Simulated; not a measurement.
A made-up structure of CHBFSi (charge -1), closed shell:

```
atom    x (Å)    y (Å)    z (Å)
  F1   1.1380  -0.0080   1.2037
  C2   0.2994  -0.4765   0.2599
  B3  -0.2350  -1.6057  -0.4424
 Si4  -0.8773   0.4170  -0.8778
  H5  -0.2356  -2.7541  -0.3816
```

It is relaxed with PBE-D4/def2-SVPD and then PBE0-D4/def2-TZVPD. Atoms count as bonded within 1.22 times the sum of their covalent radii (H–H: 0.88 Å). The end point is not checked to be a true minimum.

(1) Does its bonding change? (A judgement: the text doesn't fix the answer.)

Answers

(1) The calculation gives: No: no bond forms or breaks.

Where it ends: The first stage lowers the energy by 0.37 eV in 6 steps. It ends as CHBFSi ([F][C]1[BH][Si]1), total charge -1:
```csv
atom,x (Å),y (Å),z (Å)
F1,1.1958,-0.0262,1.2458
C2,0.2894,-0.3814,0.2713
B3,-0.2572,-1.5440,-0.3795
Si4,-0.8736,0.2661,-0.9103
H5,-0.2650,-2.7419,-0.4656
```

Labels in which every atom is bracketed show which atoms are joined, not bond orders.

For scale, one of the runs: PBE0-D4/def2-TZVPD relaxation, 166 basis functions, launched by `dft run in.yaml --threads 2 --pin off --events-out ev --progress --plain --max-ram 4352MiB`. Hardware: 2 CPU threads of an Intel Xeon Platinum 8259CL, shared host. Wall time about 22 s.
